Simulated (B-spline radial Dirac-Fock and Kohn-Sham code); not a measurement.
**Auger decay of the 3d3/2 hole in Bh⁵⁺**

System: Bh⁵⁺ in the configuration [Rn] 5f14 6d2 (predicted ground configuration).

The computed values come from a B-spline atomic structure program: independent-particle rates on relativistic LDA orbitals of the hole state (multipoles up to L = 3, Coulomb Auger matrix elements, transition energies from Dirac-Fock). Kinetic energies are configuration averages from the vacuum level; the two-hole energies are estimated from single-hole states.

| transition | kinetic energy (eV) | width (meV) | share (%) |
| --- | --- | --- | --- |
| M4-M5O4 | 30.05 | 225 | 4.2 |
| M4-M5O6 | 229.1 | 314 | 5.8 |
| M4-N3N4 | 2546.4 | 211 | 3.9 |
| M4-N4N4 | 2901.3 | 202 | 3.8 |
| M4-N4N5 | 2996.4 | 385 | 7.2 |
| M4-N4N6 | 3467.7 | 254 | 4.7 |
| M4-N4N7 | 3490.4 | 292 | 5.4 |
| M4-N5N6 | 3559.7 | 316 | 5.9 |
| M4-N6N6 | 4027.3 | 313 | 5.8 |
| M4-N6N7 | 4052.7 | 885 | 16.5 |

The listed channels hold 63 % of the non-radiative rate. Summed by principal shells, of 5.38 eV in all: MNN 65.2 %, MNO 20.6 %, MMO 11.2 %, MOO 1.6 %, MNP 0.9 %, MMP 0.3 %.
